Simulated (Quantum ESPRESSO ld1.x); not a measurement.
The numbers below are computed, except where a source is named.
All-electron atom: At III in [Xe] 4f14 5d9 6s2 6p3 7p1 (not the ground configuration). Level of theory: Dirac Kohn-Sham, LDA (Slater exchange, VWN5 correlation), spin-unpolarised, spherical densities, point nucleus; open shells fill j = l - 1/2 first (ld1.x of Quantum ESPRESSO 7.5).

Normalised radial functions P(r) = r R(r) (large component), r in bohr:

```
   r/bohr * 5d3/2, o 6s1/2, + 7p3/2 (the largest magnitude, 1.08, reaches the edge; | marks zero, & curves that meet)
0.0005904                             &o
0.0009619                             &o
 0.001554                             & o
 0.002532                             & o
 0.004125                             & o
  0.00672                             &  o
  0.01086                             *+o
  0.01769                             o&
  0.02882                          o  |+*
  0.04658                         o   |+   *
  0.07588                             +o       *
   0.1236                           + |     o *
   0.2014                       *   o +
   0.3254               *      o      |  +
   0.5301                           + |     *  o
   0.8636                          +  |   o                      *
    1.396         o                   |     +            *
    2.274             o               |    &
    3.704                   +      o  *
    6.034                  +          &
    9.751                           + &
    15.88                             &
```

5d3/2: eigenvalue -70.161 eV, 2 radial nodes at r = 0.171, 0.482 bohr, <r> = 1.08 bohr, 90 % of the charge inside 1.60 bohr. 6s1/2: eigenvalue -43.447 eV, 5 radial nodes at r = 0.0176, 0.0715, 0.184, 0.411, 0.925 bohr, <r> = 1.82 bohr, 90 % of the charge inside 2.59 bohr. 7p3/2 (empty): eigenvalue -9.712 eV, 5 radial nodes at r = 0.0687, 0.194, 0.454, 1.06, 2.70 bohr, <r> = 5.14 bohr, 90 % of the charge inside 7.19 bohr.

Run time: the calculation behind this took 1.8 s (wall time) on one thread (processor not recorded).
